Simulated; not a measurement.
A nudged elastic band was laid between two geometries of C$_{2}$H$_{8}$AlNO (13 atoms, charge 0, multiplicity 1).

Level of theory: RHF/6-31G*.

```yaml
movable_images: 9
climbing_image: yes
spring: 5.0 eV/Å²
optimiser: quadratic models (default)
start_path: IDPP
force_threshold: 0.03 eV/Å
iteration_limit: 40
end_points: relaxed
```

Initial state:

```xyz
13
Properties=species:S:1:pos:R:3
C -1.424 0.483 -0.001
N -0.271 -0.223 0.558
C 0.810 -0.734 -0.428
O 0.433 -0.615 -1.753
Al 1.541 0.676 0.723
H -1.087 1.281 -0.644
H -2.000 0.909 0.811
H -2.064 -0.175 -0.579
H -0.573 -0.938 1.192
H 0.997 -1.765 -0.154
H -0.139 -1.328 -2.005
H 2.348 0.198 2.007
H 1.449 2.198 0.288
```

Final state:

```xyz
13
Properties=species:S:1:pos:R:3
C -1.461 0.233 -0.270
N -0.329 -0.420 0.388
C 1.029 -0.436 -0.359
O 0.934 0.015 -1.662
Al 1.151 0.659 1.264
H -1.793 -0.313 -1.146
H -1.180 1.229 -0.576
H -2.282 0.303 0.433
H -0.593 -1.330 0.714
H 1.379 -1.461 -0.312
H 0.609 -0.669 -2.233
H 1.742 -0.051 2.558
H 0.814 2.208 1.215
```

Task: Which bonds break or form, and what moves?

Result: No bond is made or broken. The dihedral H8–C1–N2–Al5 goes from 144 to -95°. The two ends are copies of one structure, up to a mirror image or an exchange of like atoms.

Task: Give the energies along the band, and the barrier.

Result: It converged. The highest image is number 5 of 0 to 10, 0.123 eV above the ends, which have the same energy within 2 meV. A vibrational analysis at the climbing image gives one clearly imaginary mode, 226i cm⁻¹: a first-order saddle point.

```
image  path coordinate (Å)  energy (eV)  dihedral H8–C1–N2–Al5 (°)
    0                 0.00        0.000                        144
    1                 0.37        0.011                        156
    2                 0.74        0.040                        169
    3                 1.11        0.078                       -178
    4                 1.48        0.110                       -165
    5                 1.85        0.123                       -152
    6                 2.19        0.111                       -140
    7                 2.53        0.080                       -129
    8                 2.86        0.042                       -117
    9                 3.20        0.011                       -106
   10                 3.54        0.000                        -95
```

Task: What is the geometry of the highest image?

Result: 
```xyz
13
Properties=species:S:1:pos:R:3
C -1.480 0.327 -0.198
N -0.336 -0.374 0.406
C 0.998 -0.516 -0.394
O 0.898 -0.106 -1.708
Al 1.253 0.620 1.181
H -1.301 0.515 -1.246
H -1.652 1.276 0.291
H -2.374 -0.276 -0.099
H -0.622 -1.254 0.785
H 1.261 -1.565 -0.323
H 0.511 -0.786 -2.244
H 1.843 -0.081 2.482
H 1.023 2.185 1.082
```

Task: What are the harmonic wavenumbers there?

Result: 226i, 121, 248, 311, 335, 462, 485, 518, 630, 643, 679, 796, 822, 977, 1131, 1190, 1258, 1280, 1286, 1415, 1540, 1562, 1609, 1643, 1670, 1990, 2009, 3232, 3235, 3300, 3335, 3791, 4053 cm⁻¹.

The band took 7 iterations and about 2.5 core-minutes.

Time of the run: 2.5 min on 1 thread of Arm Neoverse V2 (shared host), peak memory 0.18 GiB.
